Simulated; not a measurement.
CH₅InS₂, SMILES `[CH3][In]([SH])[SH]`. Charge 0, multiplicity 1. In takes the def2 core potential. The geometry is a stationary point of PBE0-D4/def2-TZVP. It is one conformer, not always the lowest.

```xyz
9

C     1.560   -0.527    0.307
In   -0.438    0.005   -0.235
S    -1.636   -1.066   -2.000
S    -1.717    1.716    0.840
H     1.914   -1.343   -0.322
H     1.583   -0.835    1.352
H     2.212    0.338    0.181
H    -2.739   -0.319   -1.827
H    -0.739    2.033    1.704
```

Question: What is the dipole moment at B3LYP/def2-TZVPP? (Estimate.)

Answer: The calculation gave: 2.38 D, with components (2.11, -0.07, 1.08) D in this frame, pointing from negative to positive charge.

Question: And with PBE, r2SCAN, ωB97M-V? (Estimate.)

Answer: The calculation gave: PBE 2.32 D, r2SCAN 2.43 D, ωB97M-V 2.39 D.

Question: Give the Mulliken charges with B3LYP, ωB97M-V, r2SCAN in def2-TZVPP. (An estimate is asked.)

Answer: the program gave:
| atom | B3LYP | ωB97M-V | r2SCAN |
| --- | --- | --- | --- |
| C1 | -0.54 | -0.57 | -0.44 |
| In2 | 0.72 | 0.63 | 0.70 |
| S3 | -0.38 | -0.36 | -0.39 |
| S4 | -0.38 | -0.36 | -0.38 |
| H5 | 0.13 | 0.15 | 0.10 |
| H6 | 0.12 | 0.14 | 0.09 |
| H7 | 0.12 | 0.14 | 0.09 |
| H8 | 0.12 | 0.13 | 0.12 |
| H9 | 0.11 | 0.12 | 0.11 |

B3LYP here is the variant with VWN-RPA as its local correlation; programs differ in this.

Wall times of runs on this molecule (9 atoms): PBE0-D4/def2-TZVPP single point, 3.8 s; B97M-V/def2-TZVPP single point, 10 s; wB97M-V/def2-TZVPP single point, 14 s; PBE0-D4/def2-TZVP relaxation, 27 s; PBE0-D4/def2-TZVP vibrational analysis, 2.8 min. They ran on 4 threads of Intel Xeon Platinum 8375C. The hosts were shared with other jobs. The program was a development build.
